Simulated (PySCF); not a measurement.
Isomers of H6O2Si3. Gas-phase values, no solvent. One relaxed conformer stands for each flexible species; it need not be the lowest. Strings in code marks are SMILES.

The numbers are results of ωB97X-D3(BJ)/def2-TZVP // B3LYP-D3(BJ)/def2-TZVP in PySCF, not measurements. All candidates: neutral, multiplicity 1. Excitations are Tamm–Dancoff values on a coarser integration grid. The basis has no diffuse functions, so Rydberg states are missing or too high.

```
Property               Result
-------------------  --------
HOMO                 -9.56 eV
HOMO–LUMO gap        10.94 eV
S1 excitation (TDA)   5.56 eV
```

**Question.** Say which member has these values.
(A) `O=[SiH][Si@@H](O)[SiH3]` (O–Si–Si–Si torsion 119°, Si–Si–O–H torsion -2°)
(B) `O[Si@@H]1O[SiH2][SiH2]1` (H–O–Si–Si torsion 179°)
(C) `O[SiH](O)[SiH]=[SiH2]`
(D) `O[SiH]1[SiH2]O[SiH2]1` (H–O–Si–Si torsion 44°)

**Answer.** B, `O[Si@@H]1O[SiH2][SiH2]1` (H–O–Si–Si torsion 179°). The others give `O=[SiH][Si@@H](O)[SiH3]` (O–Si–Si–Si torsion 119°, Si–Si–O–H torsion -2°): -9.97 eV, 9.50 eV, 3.80 eV; `O[SiH]1[SiH2]O[SiH2]1` (H–O–Si–Si torsion 44°): -9.24 eV, 10.07 eV, 4.75 eV; `O[SiH](O)[SiH]=[SiH2]`: -8.04 eV, 7.74 eV, 4.07 eV
